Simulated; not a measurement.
Reactions of C2H7InO2 (`C[CH2][In]([OH])[OH]`).

Isolated molecules relaxed with PBE0-D4/def2-TZVP; ΔE leaves out vibrations. CBS: MP2 limit from def2 TZ/QZ plus the TZ coupled-cluster correction, frozen cores. This one scheme is used for every species, atoms too. DFT in def2-TZVPP. No spin–orbit coupling; open shells (•) take unrestricted orbitals. Spin–orbit coupling would lower the free atoms: a little for C, O; strongly for In. Elements past krypton have def2 core potentials. Bonds to In are less sure, by a few kJ/mol each and by 10 to 20 or more in all where they break to atoms, as the def2 sets lack core-valence functions. Each species was taken in one conformer, which may not be the lowest.

| reaction | CCSD(T)/CBS(def2) (kJ/mol) |
| --- | --- |
| `C[CH2][In]([OH])[OH]` → `C[CH2][In][OH]`• + `[OH]`• | 388 |
| `C[CH2][In]([OH])[OH]` → `[OH][InH][OH]` + `C=C` | 125 |
| `C[CH2][In]([OH])[OH]` + HCl → `C[CH2][In]([OH])[Cl]` + H₂O | -92 |
| `C[CH2][In]([OH])[OH]` + H₂S → `C[CH2][In]([OH])[SH]` + H₂O | -63 |
| `C[CH2][In]([OH])[OH]` + CH₃OH → `C[O][In]([OH])[OH]` + `CC` | -33 |
| `C[CH2][In]([OH])[OH]` + H₂ → `C[CH2][InH][OH]` + H₂O | ? |
| `C[CH2][In]([OH])[OH]` + `CSCN` → `CNCSC` + `[CH3][In]([OH])[OH]` | ? |
| `C[CH2][In]([OH])[OH]` + H₂O → `[OH][In]([OH])[OH]` + `CC` | -37 |
| `C[CH2][In]([OH])[OH]` → 2 C• + 7 H• + In• + 2 O• | ? |

Question: Fill in the missing values. (An estimate is asked.)

Answer: the program gave: `C[CH2][In]([OH])[OH]` + H₂ → `C[CH2][InH][OH]` + H₂O: +19.9 kJ/mol; `C[CH2][In]([OH])[OH]` + `CSCN` → `CNCSC` + `[CH3][In]([OH])[OH]`: +18.9 kJ/mol; `C[CH2][In]([OH])[OH]` → 2 C• + 7 H• + In• + 2 O•: +4298.9 kJ/mol.

Largest T1 diagnostic: 0.018, for `C[CH2][In][OH]`•.

Wall times of runs on species here (2 to 14 atoms): PBE0-D4/def2-TZVPP single point (19 runs), 0.05 to 5.5 s each on 2 to 4 threads, plus one NVIDIA H100 GPU for one of the runs; PBE0-D4/def2-TZVP vibrational analysis (16 runs), 0.15 s to 4.6 min each on 2 to 4 threads. They ran on various AMD EPYC, Arm Neoverse and Intel Xeon processors (where recorded). Some hosts and some GPUs were shared with other jobs. The program was a development build.
